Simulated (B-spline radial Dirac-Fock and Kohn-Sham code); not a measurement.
## Bk²⁺: N4-O23O23 lines in intermediate coupling

System: berkelium as Bk²⁺ in the configuration [Rn] 5f9, inside a Watson sphere of charge -2 and radius 2.7 Å (a model of the Madelung potential; inside it an electron's potential energy is raised by 10.7 eV).

Model: Dirac-Fock (average of configuration) total-energy differences with a finite nucleus, the Breit interaction including its frequency dependence, and self-energy and vacuum-polarisation corrections. Program: an atomic code on a B-spline grid. The two-hole levels come from diagonalising the Coulomb interaction among the jj configurations; intensities are independent-particle Coulomb rates. Kinetic energies are from the vacuum level. No correlation. Open outer shells are spectators and are not coupled to the holes.

```tsv
kinetic energy (eV)	J	leading jj holes (weight)	leading LS term (weight)
272.1	0	O2O2 (1.00)	³P0 (0.63)
351.5	2	O2O3 (1.00)	¹D2 (0.69)
354.5	1	O2O3 (1.00)	³P1 (1.00)
425.4	0	O3O3 (1.00)	¹S0 (0.63)
431.3	2	O3O3 (1.00)	³P2 (0.69)
```

The intensity is shared as follows: 351.5 eV 62.6 %, 431.3 eV 17.9 %, 272.1 eV 16.9 %, 354.5 eV 1.3 %, 425.4 eV 1.2 %.

The strongest line, by its leading LS label ¹D2, lies at 351.5 eV. The mean weight of the leading component is 1.00 in jj and 0.73 in LS coupling, so jj labels describe these levels better.

Values without a named source are computed, but for edge energies of neutral atoms, which are taken from tables.
